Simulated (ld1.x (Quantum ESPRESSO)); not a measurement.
**PBE ultrasoft dataset for scandium, scalar-relativistic all-electron reference.**

ld1.x (Quantum ESPRESSO) 7.5 input, shortened:

```
&input
   title='Sc', zed=21., rel=1, dft='PBE', iswitch=3,
   config='[Ar] 3d1 4s2 4p0'
 /
 &inputp
   pseudotype=3, tm=.true., lloc=-2, rcloc=2.05,
   nlcc=.true., rcore=1.60
 /
6
4S  1  0   2.00   0.00  2.40  3.25  0.0
4S  1  0   0.00   0.15  2.40  3.25  0.0
4P  2  1   0.00   0.00  2.95  3.35  0.0
4P  2  1   0.00   0.25  2.95  3.35  0.0
3D  3  2   1.00   0.00  1.85  2.35  0.0
3D  3  2   0.00   1.00  1.85  2.35  0.0
 &test
   configts(1)='3d1 4s2 4p0'
 /
```

All-electron outer shells of the reference configuration (PBE, scalar-relativistic, ld1.x):

```json
{"shell": "3s", "level (eV)": "-55.04", "outermost node (bohr)": "0.42", "outermost maximum (bohr)": "0.92"}
{"shell": "3p", "level (eV)": "-33.63", "outermost node (bohr)": "0.39", "outermost maximum (bohr)": "0.97"}
{"shell": "4s", "level (eV)": "-4.18", "outermost node (bohr)": "1.33", "outermost maximum (bohr)": "3.14"}
{"shell": "3d", "level (eV)": "-3.23", "outermost node (bohr)": "–", "outermost maximum (bohr)": "1.10"}
{"shell": "4p", "level (eV)": "-1.47", "outermost node (bohr)": "1.49", "outermost maximum (bohr)": "4.03"}
```

Problem. Is the overlap operator S = 1 + Σ q|β⟩⟨β| positive definite (Bessel basis up to 400 Ry)?

Solution. Yes: its lowest eigenvalue is 0.34 (s channel).

Its largest configuration-test error is -6.1 meV (3d1 4s1 4p0). Test run stopped at test 2 of 7 (negative rho).

A Bessel basis up to 400 Ry misses an occupied level by 0.15 Ry, so cutoffs and ghosts were not judged.

Timing: the calculation behind this took 1.7 s of wall time on one thread (processor not recorded).
